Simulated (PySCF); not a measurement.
Species: C4H13ClO2Si2.
Geometry (GFN2-xTB, Å), atoms numbered from 1 in this order:
```
atom  x, y, z in Å
C1    -2.6491   -0.3659   -1.4092
C2    -1.6106    0.1230   -0.4067
C3    -2.0252   -0.1647    1.0317
O4    -0.3902   -0.5413   -0.6735
Si5    1.0985    0.0686   -0.6833
C6     2.1969   -1.4799   -0.7062
Cl7    3.8958   -0.9690   -0.7785
O8     1.3963    0.9531    0.6364
Si9    2.1506    1.5336    1.9546
H10   -2.7786   -1.4404   -1.3089
H11   -2.3170   -0.1494   -2.4209
H12   -3.6017    0.1265   -1.2351
H13   -1.4606    1.2029   -0.5287
H14   -2.9512    0.3521    1.2681
H15   -2.1679   -1.2341    1.1648
H16   -1.2438    0.1721    1.7078
H17    1.3623    0.9593   -1.8084
H18    2.0249   -2.1057   -1.5767
H19    2.0963   -2.0906    0.1882
H20    3.4093    0.8191    2.1391
H21    2.3371    2.9580    1.6897
H22    1.2174    1.2920    3.0575
```

Computed at PBE0/pcSseg-1 (PySCF, non-relativistic), with Q(17O) = −0.0256 b, Q(35Cl) = −0.0817 b: O4, 17O (I = 5/2): χzz = -9.805 MHz, η = 0.327; Cl7, 35Cl (I = 3/2): χzz = -76.33 MHz, η = 0.024; O8, 17O (I = 5/2): χzz = -6.532 MHz, η = 0.196.

Question: Find the zero-field quadrupole resonance frequencies of 17O at O4.

Answer: From the eigenvalues of H = χ/[4I(2I − 1)] × [3Iz² − I(I + 1) + η(Ix² − Iy²)], steps between neighbouring levels, labelled as for η = 0: ±1/2↔±3/2 1.633 MHz, ±3/2↔±5/2 2.882 MHz (silyl ether oxygen).

Question: Where would the pure quadrupole (NQR) lines of 35Cl at Cl7 fall for the rigid, isolated species?

Answer: From ν = (|χ|/2)√(1 + η²/3): ν = 38.17 MHz (alkyl chlorine). For 37Cl the ratio of quadrupole moments, 0.7881, gives 30.08 MHz.

Question: Find the zero-field quadrupole resonance frequencies of 17O at O8.

Answer: From the eigenvalues of H = χ/[4I(2I − 1)] × [3Iz² − I(I + 1) + η(Ix² − Iy²)], steps between neighbouring levels, labelled as for η = 0: ±1/2↔±3/2 1.020 MHz, ±3/2↔±5/2 1.945 MHz (siloxane oxygen).

Question: Apply the simplest Townes–Dailey estimate (no s hybridisation, no π bonding), ionic character = 1 − χzz/χ0, where χ0 is the coupling for one missing p electron along the bond: −109.74 MHz for 35Cl.

Answer: Cl7 on C6: 1 − (-76.33)/(-109.74) = 0.30. In this model a purely covalent bond gives χ0 and a free halide ion gives zero; s hybridisation or π bonding, where present, is counted here as ionic character.

In a crystal, neighbours and librations shift these lines. GFN2-xTB frequencies show an imaginary mode (29i cm⁻¹), so this geometry is no minimum at that level. GFN2-xTB bond lengths can be off by several hundredths of an ångström, more for odd bonds, and the gradients follow them. With so small a basis the couplings can be 20 % off.

One conformer stands for the species.

Timing: the PBE0/pcSseg-1 NMR shielding run behind this (22 atoms in its input) took 3.1 min of wall time on one thread of Intel Xeon at 2.5 GHz, with a peak memory of 1.1 GiB. The host was shared, so the time is rough.
